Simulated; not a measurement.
Consider the formal exchange of groups at a Zn–Cl bond: `[Cl][Zn][Cl]` + SiH₄ → `[SiH3][Zn][Cl]` + HCl.

Isolated molecules relaxed with PBE0-D4/def2-TZVP; ΔE leaves out vibrations. CCSD(T)/CBS is the MP2 limit (def2-TZVPP, def2-QZVPP) plus CCSD(T) − MP2 in def2-TZVPP, frozen cores. This one scheme is used for every species. Functionals use def2-TZVPP. HSE06 is defined as in plane-wave codes. Scalar relativity is left out up to krypton.

CCSD(T)/CBS gives +0.96 eV.

(1) Another level gave +0.86 eV. Which?
A. RPA@PBE/def2-TZVPP
B. r2SCAN-D4/def2-TZVPP
C. HSE06-D4/def2-TZVPP
D. CCSD/def2-TZVPP

Largest T1 diagnostic among the species: 0.014.

## Answers

(1) B. r2SCAN-D4 0.86, RPA@PBE/def2-TZVPP 0.90, CCSD/def2-TZVPP 0.96, HSE06-D4 0.81 eV.

From BLYP to BHLYP (50 % exact exchange), in def2-TZVPP and without D4, ΔE moves by +0.22 eV. In def2-TZVPP, CCSD(T) changes the Hartree–Fock value by −0.34 eV (the triples alone add −0.04 eV) and MP2 by −0.30 eV. At CCSD(T), def2-SVP lies −0.05 eV from the extrapolated value and def2-TZVPP −0.04 eV.

Wall-clock times of runs on species here (2 to 6 atoms): CCSD(T)/def2-SVP single point (2 runs), 0.1 to 0.15 s each on 2 threads; PBE0-D4/def2-TZVP vibrational analysis (4 runs), 1.5 to 77 s each on 2 to 4 threads. The processor was Arm Neoverse V2 (where recorded). Some hosts were shared, so the times are rough. The program was a development build.
